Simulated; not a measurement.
`C[BH][Zn][OH]` + NH₃ → `[NH2][Zn][OH]` + `BC`  (cleavage of the Zn–B bond)

Calculated with an electronic-structure code (gas phase, PBE0-D4/def2-TZVP geometries, no zero-point term in ΔE). CCSD(T)/CBS is the MP2 limit (def2-TZVPP, def2-QZVPP) plus CCSD(T) − MP2 in def2-TZVPP, frozen cores. This one scheme is used for every species. Functionals use def2-TZVPP. B3LYP here is the variant with VWN-RPA as its local correlation; programs differ in this. HSE06 is defined as in plane-wave codes. Scalar relativity is left out up to krypton. One conformer a species, not always the lowest.

**Question.** Is it downhill or uphill in electronic energy at CCSD(T)/CBS, and by how much? (Best estimate.)

**Answer.** Computed: Downhill: ΔE = -21.3 kJ/mol.

**Question.** What do these levels give: B3LYP-D4, HSE06-D4, ωB97X-V, HSE06, BHLYP, LC-ωPBE, CCSD/def2-SVP, CCSD(T)/def2-SVP, CCSD/def2-TZVPP, MP2/def2-QZVPP, SCS-MP2/def2-QZVPP, MP2/CBS(def2)? (An estimate is asked.)

**Answer.** Computed: B3LYP-D4 -15.1, HSE06-D4 -11.0, ωB97X-V -20.1, HSE06 -12.0, BHLYP -22.9, LC-ωPBE -19.8, CCSD/def2-SVP -13.6, CCSD(T)/def2-SVP -11.3, CCSD/def2-TZVPP -23.7, MP2/def2-QZVPP -28.0, SCS-MP2/def2-QZVPP -29.7, MP2/CBS(def2) -26.8 kJ/mol.

Largest T1 diagnostic among the species: 0.017.

From BLYP to BHLYP (50 % exact exchange), in def2-TZVPP and without D4, ΔE moves by −9.7 kJ/mol. In def2-TZVPP, CCSD(T) changes the Hartree–Fock value by +10.5 kJ/mol (the triples alone add +1.6 kJ/mol) and MP2 changes it by +5.0 kJ/mol.

Wall times of runs on species here (4 to 9 atoms): CCSD(T)/def2-SVP single point (2 runs), 0.51 to 0.81 s each on 2 threads; PBE0-D4/def2-TZVP vibrational analysis (4 runs), 7.5 to 66 s each on 2 to 4 threads. They ran on AMD EPYC 7R13 or Intel Xeon Platinum 8488C (where recorded). Some hosts were shared with other jobs. The program was a development build.
